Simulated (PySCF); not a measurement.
## Ionisation energy of Db⁹¹⁺ by level of theory

Db⁹¹⁺ [Ne] 3s2 3p2 [3p1/2^2, M_J = 0] → Db⁹²⁺ [Ne] 3s2 3p1 [3p1/2^1, M_J = 1/2], as a difference of total energies. All numbers are calculated (PySCF 2.14, the two-component X2C-1e Hamiltonian, in an even-tempered Gaussian basis (17 s from 43 bohr⁻², ratio 2.4; 15 p from 55 bohr⁻², ratio 2.4; 4 d from 180 bohr⁻², ratio 2.6; 4 f from 270 bohr⁻², ratio 2.6)). Correlated levels: 1s2 frozen; the 50 highest virtual spinors dropped. "Screened" scales the spin-orbit matrix elements by Boettger's factors to mimic the two-electron term; Breit and QED terms are absent.

```json
{"method": "GHF (spin-free)", "ionisation energy (eV)": "14630.2"}
{"method": "GMP2 (spin-free)", "ionisation energy (eV)": "14631.3"}
{"method": "GHF (screened spin-orbit)", "ionisation energy (eV)": "16189.9"}
{"method": "GMP2 (screened spin-orbit)", "ionisation energy (eV)": "16191.8"}
```

Breit and QED terms and the two-electron picture change are absent.

The spin-free rows relax to the high-spin LS determinant and lack the spin-orbit shift.

The labels give the starting determinants; with spin-orbit coupling the two ends relaxed to ⟨J²⟩ = 0.00, ⟨L²⟩ = 1.42, ⟨S²⟩ = 1.42 and ⟨J²⟩ = 0.75, ⟨L²⟩ = 2.14, ⟨S²⟩ = 0.89.

For comparison: 16200 ± 300 eV (theoretical estimate listed by NIST; NIST Atomic Spectra Database, ionization energies).
